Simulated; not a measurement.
At3+, configuration [Hg] 6p2.

Method: Dirac Kohn-Sham, PBE, spin-unpolarised, spherical densities, finite nucleus; open shells are shared between the two j in proportion to 2j + 1; Fermi nuclear charge, rms radius 5.5391 fm; computed with a radial shooting solver on a logarithmic mesh with Libxc functionals.

Energy parts (hartree):
part                       energy
total                 -22917.4171
kinetic                27018.4533
electron-nucleus      -58186.9848
Hartree                 8665.7492
exchange-correlation    -414.6347

Orbitals (lengths in bohr, moments of r in powers of bohr):
orbital      occ.  eigenvalue (hartree)      <r>   <1/r>  small-component weight
1s1/2           2             -3516.983  0.01529   107.1                1.06e-01
2s1/2           2             -637.9568  0.06359   26.67                2.46e-02
2p1/2           2             -613.8753  0.05196   26.64                2.48e-02
2p3/2           4             -518.3374  0.06126   20.80                2.15e-02
3s1/2           2             -156.4768   0.1653   9.767                8.34e-03
3p1/2           2             -145.4923   0.1559   9.680                8.30e-03
3p3/2           4             -123.9557   0.1728   8.150                7.36e-03
3d3/2           4             -105.9524   0.1498   8.051                7.25e-03
3d5/2           6             -101.4230   0.1548   7.719                7.00e-03
4s1/2           2             -37.70142   0.3632   4.162                2.92e-03
4p1/2           2             -32.86687   0.3632   4.054                2.82e-03
4p3/2           4             -27.48852   0.3983   3.526                2.46e-03
4d3/2           4             -19.62288   0.4000   3.335                2.26e-03
4d5/2           6             -18.61971   0.4110   3.218                2.17e-03
4f5/2           6              -8.37103   0.4148   2.906                1.81e-03
4f7/2           8              -8.13232   0.4207   2.862                1.78e-03
5s1/2           2              -7.93453   0.7894   1.770                8.35e-04
5p1/2           2              -6.20511   0.8345   1.652                7.47e-04
5p3/2           4              -5.10867   0.9196   1.459                6.30e-04
5d3/2           4              -2.63961    1.094   1.203                4.46e-04
5d5/2           6              -2.49399    1.129   1.161                4.21e-04
5f5/2           0              -0.48939    2.786  0.4672                7.08e-05
5f7/2           0              -0.48519    2.827  0.4587                6.80e-05
6s1/2           2              -1.73271    1.850  0.7035                1.72e-04
6p1/2    0.666667              -1.30038    2.104  0.6115                1.32e-04
6p3/2     1.33333              -1.14555    2.320  0.5476                1.10e-04
7s1/2           0              -0.64543    3.942  0.3259                4.74e-05

The highest occupied level is 6p3/2 at -31.172 eV. The density falls to 0.001 e/bohr^3 at r = 3.77 bohr.

Cost: the run behind this took 0.2 s on one thread (processor not recorded).
